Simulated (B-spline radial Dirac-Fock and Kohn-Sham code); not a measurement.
# Ra¹⁰⁺: scattering cross sections and density moments

System: radium as Ra¹⁰⁺, [Xe] 4f14 5d10.

Input of the calculation (task.json; shells as n, l, electrons):

```json
{"items": [{
  "Z": 88,
  "q": 10,
  "cfg": [[1, 0, 2], [2, 0, 2], [2, 1, 6], [3, 0, 2], [3, 1, 6], [3, 2, 10], [4, 0, 2], [4, 1, 6], [4, 2, 10], [4, 3, 14], [5, 0, 2], [5, 1, 6], [5, 2, 10]],
  "A": 226,
  "rrms": 5.7211,
  "do": ["scatter"],
  "s": [0.0, 0.05, 0.1, 0.15, 0.2, 0.25, 0.3, 0.35, 0.4, 0.45, 0.5, 0.6, 0.7, 0.8, 0.9, 1.0, 1.1, 1.2, 1.4, 1.6, 1.8, 2.0, 2.5, 3.0, 3.5, 4.0, 5.0, 6.0],
  "pz": [0, 0.1, 0.15, 0.21, 0.31, 0.46, 0.67, 0.98, 1.4, 2.1, 3.0, 4.5, 6.5, 9.5, 14.0, 20.0, 30.0, 43.0, 64.0, 93.0, 140.0],
  "hv_scatter": [2000, 5000, 8047.8, 17479.3, 30000, 200000, 500000, 1000000]
}]}
```

Command: `python xray_run.py task.json out`

Method: Dirac-Fock orbitals of the configuration average with a finite nucleus. Computed with a radial B-spline solver.

* Sum of ⟨r⟩: 31.32 bohr
* Sum of ⟨r²⟩: 21.95 bohr²
* Sum of ⟨1/r⟩: 722.04 per bohr
* Langevin diamagnetic susceptibility: -17.4 × 10⁻⁶ cm³/mol
* Lamb shielding (α²/3)Σ⟨1/r⟩: 12820 ppm

Coherent scattering is the Thomson cross section weighted by f₀², without anomalous dispersion; incoherent scattering is Klein-Nishina weighted by S. The Lamb formula is the non-relativistic shielding expression. Electron correlation is left out.

```
hν (keV)  coherent (b)  incoherent (b)  incoherent per electron (b)
       2          3842           1.116                       0.0143
       5          3068           4.852                       0.0622
  8.0478          2307           8.690                        0.111
 17.4793          1112           17.62                        0.226
      30         557.4           24.05                        0.308
     200         26.16           28.87                        0.370
     500         4.829           21.87                        0.280
    1000         1.271           16.27                        0.209
```

Incoherent scattering overtakes coherent scattering between 30 and 200 keV.
